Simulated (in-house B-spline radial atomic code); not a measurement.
Orbital energies and mean radii along the 85-electron series, configuration [Xe] 4f14 5d10 5f5 6s2. The effective charge is n√(-2ε), a non-relativistic measure. Computed with a radial B-spline atomic code at the basis-set limit: Dirac-Hartree-Fock, average of the configuration, finite nuclei.

For ions that NIST doesn't list, the configuration is carried over from the isoelectronic series.

| ion | Z | energy of 5p1/2 (Eh) | mean radius of 5p1/2 (bohr) | energy of 5f5/2 (Eh) | mean radius of 5f5/2 (bohr) | effective charge of 5p1/2 |
| --- | --- | --- | --- | --- | --- | --- |
| Fm15+ | 100 | -24.762 | 0.583 | -10.369 | 0.84384 | 35.186 |
| Md16+ | 101 | -26.55 | 0.57037 | -11.507 | 0.81469 | 36.435 |
| No17+ | 102 | -28.403 | 0.55817 | -12.691 | 0.78797 | 37.685 |
| Lr18+ | 103 | -30.321 | 0.54637 | -13.92 | 0.76333 | 38.937 |
| Rf19+ | 104 | ? | ? | ? | ? | ? |
| Db20+ | 105 | -34.358 | 0.52388 | -16.512 | 0.7193 | 41.448 |
| Sg21+ | 106 | -36.479 | 0.51315 | -17.874 | 0.69948 | 42.707 |
| Bh22+ | 107 | -38.668 | 0.50275 | -19.28 | 0.68092 | 43.97 |
| Hs23+ | 108 | -40.927 | 0.49265 | -20.73 | 0.66349 | 45.237 |
| Mt24+ | 109 | -43.258 | 0.48284 | -22.223 | 0.64707 | 46.507 |
| Ds25+ | 110 | ? | ? | ? | ? | ? |
| Rg26+ | 111 | -48.14 | 0.46402 | -25.337 | 0.61689 | 49.061 |
| Cn27+ | 112 | -50.694 | 0.45499 | -26.958 | 0.60297 | 50.346 |
| Fl29+ | 114 | ? | ? | ? | ? | ? |
| Mc30+ | 115 | -58.832 | 0.42922 | -32.074 | 0.56518 | 54.236 |
| Lv31+ | 116 | -61.71 | 0.42104 | -33.864 | 0.55373 | 55.547 |
| Ts32+ | 117 | -64.675 | 0.41304 | -35.695 | 0.54278 | 56.866 |
| Og33+ | 118 | -67.729 | 0.40522 | -37.569 | 0.53231 | 58.193 |

(1) Fill in the row of Rf19+.

(2) Fill in the row of Ds25+.

(3) Fill in the row of Fl29+.

(4) How does the screening of 5p1/2 change?

## Answers

(1) energy of 5p1/2 (Eh): -32.306; mean radius of 5p1/2 (bohr): 0.53494; energy of 5f5/2 (Eh): -15.194; mean radius of 5f5/2 (bohr): 0.74052; effective charge of 5p1/2: 40.191.

(2) energy of 5p1/2 (Eh): -45.661; mean radius of 5p1/2 (bohr): 0.4733; energy of 5f5/2 (Eh): -23.758; mean radius of 5f5/2 (bohr): 0.63156; effective charge of 5p1/2: 47.782.

(3) energy of 5p1/2 (Eh): -56.038; mean radius of 5p1/2 (bohr): 0.4376; energy of 5f5/2 (Eh): -30.327; mean radius of 5f5/2 (bohr): 0.57717; effective charge of 5p1/2: 52.933.

(4) Z less the effective charge goes from 64.81 at Z = 100 to 59.81 at Z = 118.

Cost: 18 timed runs behind this needed 0.88 to 2.9 s of wall time each (median 1.5 s), on one thread (processor not recorded).
